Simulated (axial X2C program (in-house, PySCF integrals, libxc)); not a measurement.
Photoelectron levels of CnF⁻ by EOM-IP-CCSD

Calculated with an in-house all-electron X2C program for linear molecules (integrals from PySCF): two-component X2C with atomic mean-field Coulomb and Gaunt terms, Gaussian nuclei, basis Cn dyall-acv3z, F dyall-av3z with contracted cores.

R = 2.367 Å (0.960 times 2.466 Å, the PBE0 minimum at charge -1 for the lowest determinant).

Vertical detachment energies of CnF⁻ to the states of CnF:

| Ω of CnF | vertical detachment energy (eV) | above lowest (cm⁻¹) | ionised spinor | one-hole weight |
| --- | --- | --- | --- | --- |
| 1/2 | 3.557 | 0 | 57% F pσ, 16% Cn dσ, 12% Cn sσ | 0.94 |
| 3/2 | 4.501 | 7611 | 85% F pπ, 11% Cn dπ | 0.92 |
| 1/2 | 4.624 | 8604 | 89% F pπ | 0.92 |
| 3/2 | 6.473 | 23516 | 72% Cn dπ, 17% Cn dδ, 11% F pπ | 0.95 |
| 5/2 | 6.506 | 23782 | 100% Cn dδ | 0.96 |

Problem. What is the splitting of the first π pair in the table, and is it regular or inverted?

Solution. E(3/2) − E(1/2) = 7611 − 8604 = -993 cm⁻¹ at EOM-IP-CCSD: inverted, Ω = 3/2 lower. Splittings at this level can be off by ten to twenty per cent.

This point took 28 s on 1 thread of Intel(R) Xeon(R) Processor @ 2.30GHz, on a shared host.

Reference electrons by ω block (each with its −ω partner): 1/2: 33, 3/2: 18, 5/2: 8, 7/2: 2. 20 electrons of CnF⁻ correlated (inner shells frozen), 94 natural virtual spinors (a truncated set); levels can be off by some tenths of an eV. Roots sought by Ω: (1/2: 4, 3/2: 3, 5/2: 1); rows need 60 % one-particle weight and stop where some Ω has no more roots. Missing are any skipped roots, higher Ω and states of a further excitation; these come out far too high here and may in truth be low or lowest. T1 of the reference 0.015 (Lee–Taylor). Number of frozen shells: Cn 6 s, 5 p, 3 d, 2 f; F 1 s.
